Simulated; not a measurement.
Ideal-gas functions of ClH3OSi2, SMILES `Cl[SiH]1O[SiH2]1` at 400 K and 1 bar, from a frequency run at PBE0-D4/def2-TZVP.

Molar mass 110.65 g/mol, point group C1 (symmetry number 1), electronic degeneracy 1, moments of inertia 49.627, 269.735, 281.419 u Å². Harmonic wavenumbers (cm⁻¹, unscaled): 146, 220, 419, 494, 531, 590, 645, 750, 768, 818, 915, 970, 2230, 2248, 2255.

Use S(trans) = R[1.5 ln M + 2.5 ln T − 1.1517]; rotational temperatures θ = 24.2544 K / I; S(rot) = R[ln(√π/σ · √(T³/θAθBθC)) + 1.5]; for each mode x = 1.438777 ν̃/T, S = R[x/(eˣ − 1) − ln(1 − e⁻ˣ)] and H = RT x/(eˣ − 1); 1 cm⁻¹ = 0.0119627 kJ/mol; R = 8.31446 J/(mol·K).

Question: By hand: the entropy, in J/(mol·K).

Answer: Translation 173.7. Rotation: θ = 0.4887, 0.0899, 0.0862 K, giving 115.1. Vibration, mode by mode: 13.76, 10.47, 5.65, 4.55, 4.09, 3.46, 2.96, 2.20, 2.09, 1.81, 1.37, 1.17, 0.02, 0.02, 0.02, in all 53.7. Electronic 0.0. Sum 342.5 J/(mol·K).

Question: By hand: H − E and G − E in kJ/mol, counted from the electronic energy.

Answer: Zero-point energy ½ × 13999 × 0.0119627 = 83.7; thermal vibration 12.9; translation, rotation and pV give 4 RT = 13.3. H − E = 109.9 kJ/mol, and G − E = 109.9 − 400 × 342.5/1000 = -27.1 kJ/mol.

Vibration gives 16 % of the entropy, 13.8 J/(mol·K) of it from the mode under 150 cm⁻¹: soft modes count most, and the harmonic formula is weakest for them. The sum counts one conformer and one mirror image; others add a mixing term.

Wall-clock times of runs on this molecule (7 atoms): PBE0-D4/def2-TZVP relaxation, 25 s; PBE0-D4/def2-TZVP vibrational analysis, 1.7 min. They ran on 2 threads of Arm Neoverse V1. The hosts were shared, and the program was a development build.
